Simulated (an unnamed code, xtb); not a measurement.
C4H6FNSi: which of two isomers lies lower

Structure X is `Fc1ccn([SiH3])c1`, a singlet and structure Y is `Fc1cccn1[SiH3]`, a singlet. Both are isolated molecules in the gas phase, relaxed with PBE-D3(BJ)/def2-SVP.

Runs give these differences E(Y) − E(X): GFN2-xTB −9.48 kJ/mol; HF/STO-3G −10.54 kJ/mol (at GFN2-xTB geometries); r2SCAN-D4/def2-SVP −9.62 kJ/mol (at GFN2-xTB geometries).

Task: Estimate E(Y) − E(X) at the level CCSD(T)/def2-SVP + ΔMP2/def2-TZVPP.

Result: Calculated at CCSD(T)/def2-SVP + ΔMP2/def2-TZVPP: E(Y) − E(X) = −6.47 kJ/mol, so structure Y lies lower.

Level by level:

| level | geometry | E(Y) − E(X) (kJ/mol) | departure from the last row (kJ/mol) | job, with rough time for the two |
| --- | --- | --- | --- | --- |
| GFN2-xTB | GFN2-xTB | −9.48 | −3.00 | optimisation |
| HF/STO-3G | GFN2-xTB | −10.54 | −4.06 | single point, 0.5 s |
| r2SCAN-D4/def2-SVP | GFN2-xTB | −9.62 | −3.15 | single point, 6.2 s |
| PBE-D3(BJ)/def2-SVP | PBE-D3(BJ)/def2-SVP | −8.17 | −1.70 | optimisation, 38 s |
| HF/def2-SVP | PBE-D3(BJ)/def2-SVP | −11.65 | −5.17 | part of the CCSD(T) run |
| MP2/def2-SVP | PBE-D3(BJ)/def2-SVP | −10.13 | −3.65 | part of the CCSD(T) run |
| CCSD(T)/def2-SVP | PBE-D3(BJ)/def2-SVP | −10.42 | −3.94 | single point |
| CCSD(T)/def2-SVP + ΔMP2/def2-TZVPP | PBE-D3(BJ)/def2-SVP | −6.47 |  | single point, 94 s |

As drawn, both hold the same kinds of bond in the same numbers.

None of the levels shown reverses the order. The largest departure from CCSD(T)/def2-SVP + ΔMP2/def2-TZVPP is that of HF/def2-SVP, 5.17 kJ/mol. The last row adds to CCSD(T) the change of the MP2 difference between the two basis sets, here +3.94 kJ/mol.

With thermal terms from frequencies at re-optimised GFN2-xTB minima (ideal gas, soft modes damped towards free rotors, one conformer each, 298.15 K, 1 atm): on the last row, ΔE + ΔZPE = −6.12, ΔH = −6.25, ΔG = −6.04 kJ/mol.

The correlated steps freeze 11 core orbitals. Codes used: unnamed code, xtb 6.7.1; the last row on 2 threads of Arm Neoverse V1 on a shared host.
